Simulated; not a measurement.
Values are calculated unless marked as measured or tabulated.
Bh15+, 92 electrons, occupied as [Rn] 5f6 (the NIST ground configuration). Code: a radial shooting solver on a logarithmic mesh with Libxc functionals. Model: scalar-relativistic Kohn-Sham, SCAN, spin-polarised, spherical densities, finite nucleus; open shells are filled with parallel spins first (spin-orbit coupling, left out, can overturn this in heavy ions); meta-GGA in the generalised Kohn-Sham scheme; Fermi nuclear charge, rms radius 5.97 fm (estimated from 0.836 A^(1/3) + 0.57 fm).

Unscreened Slater integrals over Kohn-Sham orbitals (eV). They are taken over the spin-up orbitals.

integral,value
"F0(6p,6p)",22.325
"F2(6p,6p)",12.372
"F0(6p,5f)",25.713
"F2(6p,5f)",10.901
"G2(6p,5f)",4.7829
"G4(6p,5f)",4.0105
"F0(6p,6s)",23.763
"G1(6p,6s)",14.762
"F0(6p,5d)",26.484
"F2(6p,5d)",9.9541
"G1(6p,5d)",2.7444
"G3(6p,5d)",2.7816
"F0(5f,5f)",34.110
"F2(5f,5f)",17.677
"F4(5f,5f)",11.933
"F6(5f,5f)",8.9328
"F0(5f,6s)",28.577
"G3(5f,6s)",7.0437
"F0(5f,5d)",36.327
"F2(5f,5d)",18.721
"F4(5f,5d)",12.646
"G1(5f,5d)",23.227
"G3(5f,5d)",14.750
"G5(5f,5d)",10.699
"F0(6s,6s)",25.746
"F0(6s,5d)",29.670
"G2(6s,5d)",5.2617
"F0(5d,5d)",39.140
"F2(5d,5d)",20.753
"F4(5d,5d)",14.288

Derived for the open shells (J is the average intra-shell exchange parameter used in DFT+U). 5f: F4/F2 = 0.675, F6/F2 = 0.505, J = (286 F2 + 195 F4 + 250 F6)/6435 = 1.494 eV.

The run behind this took 0.31 s on one thread (processor not recorded).
